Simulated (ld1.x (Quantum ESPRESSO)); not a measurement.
## Hf: PAW pseudisation with LDA (PZ), scalar-relativistic reference atom.

The input file (ld1.x (Quantum ESPRESSO) 7.5):

```
&input
   title='Hf', zed=72., rel=1, dft='PZ', iswitch=3,
   config='[Xe] 4f14 5d2 6s1 6p1',
   nld=3, rlderiv=2.45, eminld=-7.0, emaxld=5.0, deld=0.02
 /
 &inputp
   pseudotype=3, lpaw=.true., tm=.true., lloc=-2, rcloc=1.25,
   nlcc=.false.,
   which_augfun='BESSEL', rmatch_augfun=1.00,
   file_pseudopw='Hf.UPF', file_wfcaegen='ae.wfc', file_wfcncgen='nc.wfc', file_beta='beta', file_chi='chi', file_wfcusgen='us.wfc'
 /
6
5S  1  0   2.00   0.00  1.45  1.60  0.0
6S  2  0   1.00   0.00  1.45  1.60  0.0
5P  2  1   6.00   0.00  1.85  2.25  0.0
6P  3  1   1.00   0.00  1.85  2.25  0.0
5D  3  2   2.00   0.00  1.65  2.25  0.0
5D  3  2   0.00   0.55  1.65  2.25  0.0
 &test
   configts(1)='5s2 5p6 5d2 6s1 6p1'
 /
```

Command:

```bash
ld1.x < Hf.in > Hf.out
```

The program printed (shortened: banner, matrices, multipoles, cross overlaps and the repeated all-electron block are left out):

```
Program LD1 v.7.5
     --------------------------- All-electron run ----------------------------

     Hf
     scalar relativistic calculation

     atomic number is 72.00
     dft =PZ   lsd =0 sic =0 latt =0  beta=0.20 tr2=1.0E-14
     Exchange-correlation= PZ
                           (   1   1   0   0   0   0   0)
     mesh =1271 r(mesh) =  99.31870 a.u. xmin = -7.00 dx = 0.01250
     1 Ry =  13.60569312 eV, c = 137.03599908

     n l     nl                  e(Ry)          e(Ha)          e(eV)
     1 0     1S 1( 2.00)     -4794.5884     -2397.2942    -65233.6984
     2 0     2S 1( 2.00)      -820.1398      -410.0699    -11158.5698
     2 1     2P 1( 6.00)      -720.4172      -360.2086     -9801.7751
     3 0     3S 1( 2.00)      -186.9145       -93.4572     -2543.1007
     3 1     3P 1( 6.00)      -157.1279       -78.5640     -2137.8340
     4 0     4S 1( 2.00)       -37.6945       -18.8473      -512.8601
     4 1     4P 1( 6.00)       -27.9179       -13.9589      -379.8424
     3 2     3D 1(10.00)      -121.8134       -60.9067     -1657.3555
     5 0     5S 1( 2.00)        -5.0459        -2.5230       -68.6536
     5 1     5P 1( 6.00)        -2.7331        -1.3666       -37.1858
     4 2     4D 1(10.00)       -15.2842        -7.6421      -207.9516
     4 3     4F 1(14.00)        -1.3609        -0.6805       -18.5165
     5 2     5D 1( 2.00)        -0.3006        -0.1503        -4.0902
     6 0     6S 1( 1.00)        -0.4556        -0.2278        -6.1982
     6 1     6P 1( 1.00)        -0.1587        -0.0794        -2.1596

     final scf error:  6.1E-15 reached in  26 iterations

     Etot =  -30138.121811 Ry,  -15069.060906 Ha, -410050.036665 eV

     Ekin =   33018.167326 Ry,   16509.083663 Ha,  449235.052115 eV
     Encl =  -74363.600621 Ry,  -37181.800311 Ha,-1011768.329575 eV
     Eh   =   11804.347957 Ry,    5902.173978 Ha,  160606.335818 eV
     Exc  =    -597.036472 Ry,    -298.518236 Ha,   -8123.095022 eV

     normalization and overlap integrals

     s(1S/1S) =  1.000000  <r> =   0.0190  <r2> =    0.0005  r(max) =   0.0120
     s(2S/2S) =  1.000000  <r> =   0.0804  <r2> =    0.0076  r(max) =   0.0679
     s(2P/2P) =  1.000000  <r> =   0.0717  <r2> =    0.0063  r(max) =   0.0556
     s(3S/3S) =  1.000000  <r> =   0.2088  <r2> =    0.0499  r(max) =   0.1917
     s(3P/3P) =  1.000000  <r> =   0.2087  <r2> =    0.0505  r(max) =   0.1893
     s(4S/4S) =  1.000000  <r> =   0.4685  <r2> =    0.2479  r(max) =   0.4375
     s(4P/4P) =  1.000000  <r> =   0.4979  <r2> =    0.2822  r(max) =   0.4599
     s(3D/3D) =  1.000000  <r> =   0.1890  <r2> =    0.0419  r(max) =   0.1550
     s(5S/5S) =  1.000000  <r> =   1.1342  <r2> =    1.4485  r(max) =   1.0109
     s(5P/5P) =  1.000000  <r> =   1.3418  <r2> =    2.0492  r(max) =   1.1599
     s(4D/4D) =  1.000000  <r> =   0.5354  <r2> =    0.3327  r(max) =   0.4716
     s(4F/4F) =  1.000000  <r> =   0.6770  <r2> =    0.5946  r(max) =   0.4542
     s(5D/5D) =  1.000000  <r> =   2.3874  <r2> =    7.0367  r(max) =   1.6876
     s(6S/6S) =  1.000000  <r> =   3.3466  <r2> =   12.7554  r(max) =   2.8175
     s(6P/6P) =  1.000000  <r> =   4.8186  <r2> =   26.8311  r(max) =   3.9485

     ------------------------ End of All-electron run ------------------------

     --------------------- Generating PAW atomic setup --------------------

      Generating local potential from pseudized AE potential:
      Matching radius rcloc =   1.2500
      Enforcing V''(0)=0 (lloc=-2)

      Local pseudo, rcloc= 1.250 Estimated cut-off energy=    20.31 Ry

      Computing core charge for PAW:

       r > 0.90 : true rho core
       r < 0.90 : rho core = a sin(br)/r    a=  30.72  b=   2.92

      Integrated core pseudo-charge :  13.63
      Wfc-us  5S rcutus= 1.605  Estimated cut-off energy=    20.66 Ry
      Wfc-us  6S rcutus= 1.605  Estimated cut-off energy=    39.58 Ry
      Wfc-us  5P rcutus= 2.278  Estimated cut-off energy=    16.65 Ry
      Wfc-us  6P rcutus= 2.278  Estimated cut-off energy=    31.15 Ry
      Wfc-us  5D rcutus= 2.278  Estimated cut-off energy=    21.93 Ry
      Wfc-us  5D rcutus= 2.278  Estimated cut-off energy=    25.98 Ry

     Required augmentation: BESSEL   radius:    1.000000
     Suggested rho cutoff for augmentation:  97.16 Ry

     Estimated PAW energy = -677.342047 Ryd

     ------------------- End of pseudopotential generation -------------------

     Computing logarithmic derivative in   2.44026
     Computing logarithmic derivative in   2.44026
     Computing the partial wave expansion
     R is outside the sphere for l=    0 j= 0.00
     R is outside the sphere for l=    0 j= 0.00
     R is outside the sphere for l=    1 j= 0.00
     R is outside the sphere for l=    1 j= 0.00
     R is outside the sphere for l=    2 j= 0.00
     R is outside the sphere for l=    2 j= 0.00

     ---------------------- Testing the pseudopotential ----------------------

     Hf
     scalar relativistic calculation

     atomic number is 72.00   valence charge is 12.00
     dft = SLA  PZ   NOGX NOGC   lsd =0 sic =0 latt =0  beta=0.20 tr2=1.0E-14
     mesh =1271 r(mesh) =  99.31870 xmin = -7.00 dx = 0.01250

     n l     nl             e AE (Ry)        e PS (Ry)    De AE-PS (Ry)
     1 0     5S   1( 2.00)       -5.04594       -5.04589       -0.00006
     2 1     5P   1( 6.00)       -2.73311       -2.73306       -0.00005
     3 2     5D   1( 2.00)       -0.30062       -0.30061       -0.00002
     2 0     6S   1( 1.00)       -0.45556       -0.45554       -0.00001
     3 1     6P   1( 1.00)       -0.15873       -0.15872       -0.00000

     eps = 2.3E-15  iter =  8

     Etot =  -30138.121811 Ry,  -15069.060906 Ha, -410050.036665 eV
     Etotps =  -677.342036 Ry,    -338.671018 Ha,   -9215.707881 eV

     Ekin =     200.764509 Ry,     100.382254 Ha,    2731.540295 eV
     Encl =    -355.054496 Ry,    -177.527248 Ha,   -4830.762509 eV
     Ehrt =      73.978700 Ry,      36.989350 Ha,    1006.531487 eV
     Ecxc =    -597.030749 Ry,    -298.515374 Ha,   -8123.017153 eV

     ---------------------- End of pseudopotential test ----------------------
```

The ghost test of this file was not conclusive. Its overlap operator is not positive definite in a basis up to 400 Ry (lowest eigenvalue p -0.14), so the file is unfit for use: the generalised eigenproblem breaks down once the basis is large enough, and its test numbers describe a broken file.

Generation and configuration tests took about 2.5 s on one core of a shared server CPU.
